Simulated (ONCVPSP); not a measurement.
Scattering properties, ONCV potential for Cl (Z = 17)

```json
{
  "Element": "chlorine",
  "Generator": "ONCVPSP 4.0.1",
  "Type": "optimised norm-conserving Vanderbilt (ONCV)",
  "Functional": "LDA (Perdew-Zunger)",
  "Relativity": "scalar-relativistic",
  "Frozen core": "[Ne]",
  "Valence charge": "7",
  "Reference configuration": "3s2 3p5",
  "Partial waves": "3s: rc 1.20 bohr, ncon 4, nbas 8, qcut 6.4 1/bohr, 2 projectors, debl 0.5 Ha; 3p: rc 1.20 bohr, ncon 4, nbas 8, qcut 5.7 1/bohr, 2 projectors, debl 0.8 Ha",
  "Local potential": "polynomial inside 1.05 bohr (lpopt 5, dvloc0 6 Ha)",
  "Core correction": "Teter function, fcfact 5.5, rcfact 1.05"
}
```

In the s channel the program set the typed energies aside and used -0.760, 0.250 Ha.

The phase is arctan(r·R′/R) of the radial function R(r), unwrapped; energies in Ha, scanned from -2 to 5 Ha. A pole is an energy at which the radial function vanishes at the test radius. The pseudo phase is shifted by a multiple of π to meet the all-electron one at the reference energy, and phase errors are pseudo minus all-electron; the curves can meet again beyond the range given. Levels narrower than the energy grid can be missing from the lists of poles.

```tsv
channel	radius (bohr)	reference energy (Ha)	poles, all-electron	poles, pseudo	unbroken range about the reference energy with phases within 0.05 rad	phase error 1 Ha above the reference energy (rad)
s	1.22	-0.76	4.65	4.35	the whole range	+0.000
p	1.22	-0.32	4.95	4.72	the whole range	+0.000
```

Phases in the s channel:

```
E (Ha)  all-electron  pseudo
 -1.98         0.236   0.235
 -1.80         0.102   0.102
 -1.62        -0.039  -0.040
 -1.44        -0.185  -0.185
 -1.26        -0.329  -0.329
 -1.08        -0.465  -0.465
 -0.90        -0.590  -0.590
 -0.72        -0.702  -0.702
 -0.54        -0.801  -0.801
 -0.36        -0.886  -0.886
 -0.18        -0.961  -0.961
  0.00        -1.026  -1.026
  0.18        -1.082  -1.082
  0.36        -1.131  -1.131
  0.54        -1.174  -1.174
  0.72        -1.213  -1.213
  0.90        -1.247  -1.247
  1.08        -1.277  -1.277
  1.26        -1.304  -1.305
  1.44        -1.329  -1.329
  1.62        -1.352  -1.352
  1.80        -1.372  -1.373
  1.98        -1.391  -1.392
  2.16        -1.409  -1.410
  2.34        -1.425  -1.427
  2.52        -1.440  -1.442
  2.70        -1.454  -1.457
  2.88        -1.468  -1.471
  3.06        -1.480  -1.484
  3.24        -1.492  -1.497
  3.42        -1.504  -1.509
  3.60        -1.515  -1.521
  3.78        -1.525  -1.533
  3.96        -1.535  -1.545
  4.14        -1.545  -1.557
  4.32        -1.554  -1.569
  4.50        -1.563  -1.581
  4.68        -1.572  -1.593
  4.86        -1.581  -1.607
```

Time and hardware: the ONCVPSP run behind this took 2.2 s of wall time on one thread (processor not recorded).
